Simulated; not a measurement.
Correlation energies from several functionals, in hartree. Species: Rf4+ [Rn] 5f14; Yb [Xe] 4f14 6s2; Ne [Ne]. Method: non-relativistic Kohn-Sham, exchange-only PBE, spin-polarised, spherical densities, point nucleus; computed with a radial shooting solver on a logarithmic mesh with Libxc functionals. Every spin shell is full or empty, so the densities are truly spherical. Functionals are evaluated on that one density, not self-consistently.

| functional | Rf4+ | Yb | Ne |
|---|---|---|---|
| PW92 | -11.042 | -7.1069 | -0.73923 |
| VWN5 | -11.085 | -7.1365 | -0.74279 |
| PZ | -11.057 | -7.1106 | -0.73661 |
| Wigner | -5.4699 | -3.7639 | -0.51443 |
| Chachiyo | -10.934 | -7.0250 | -0.72372 |
| PBE | -6.6512 | -4.1241 | -0.34560 |
| LYP | -5.6488 | -3.7344 | -0.38267 |
| P86 | -7.4367 | -4.6506 | -0.38400 |
| AM05 | -10.469 | -6.6736 | -0.66418 |
| OP (B88) | -5.5851 | -3.6453 | -0.37649 |
| TPSS | -6.6479 | -4.1247 | -0.34903 |
| revTPSS | -6.6910 | -4.1649 | -0.35994 |
| SCAN | -6.7072 | -4.1951 | -0.34362 |
| r2SCAN | -6.7066 | -4.2137 | -0.34578 |
| B95 | -8.3536 | -5.1126 | -0.38677 |

Cost: 3 timed runs behind this took 0.17 to 0.47 s of wall time each, on one thread (processor not recorded).
